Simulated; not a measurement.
Spin states of [W(O)F3]+ ([O]=[W+]([F])([F])[F]). Each multiplicity (1, 3) was relaxed separately from this start (or a copy with other small noise):

```xyz
5

W      0.0362     0.0303    -0.0665
O      1.0683     0.5538    -1.2575
F      0.8951    -0.8946     1.2163
F     -1.2263    -1.0634    -0.6681
F     -0.7733     1.3739     0.7758
```

Charge 1. Energies are electronic, without zero-point terms. Only these multiplicities were tried. The multiplicity alone is fixed; the spatial state is the one that the search reached.

What spin state does PBE/def2-TZVP with def2 ECPs (unrestricted) prefer here?

Singlet < triplet. The singlet lies lowest; the triplet follows 96.6 kcal/mol above it.

```
state    ΔE (kcal/mol)  <S²>  point group                                                           bonding  Hessian
-------  -------------  ----  -----------  ----------------------------------------------------------------  -------
singlet            0.0  0.00          C3v                                           same bonds, tetrahedral  minimum
triplet           96.6  2.00           C1  same bonds, four-coordinate with largest angles of 135° and 127°  minimum
```

- singlet: distances W1–O2 1.675 Å, W1–F3 1.809 Å, W1–F4 1.809 Å, W1–F5 1.809 Å; angles at W1 106, 106, 106, 113, 113, 113°.
- triplet: distances W1–O2 1.872 Å, W1–F3 1.808 Å, W1–F4 1.825 Å, W1–F5 1.813 Å; angles at W1 86, 101, 104, 107, 127, 135°.

Spin–orbit coupling is left out, which matters for heavy atoms.
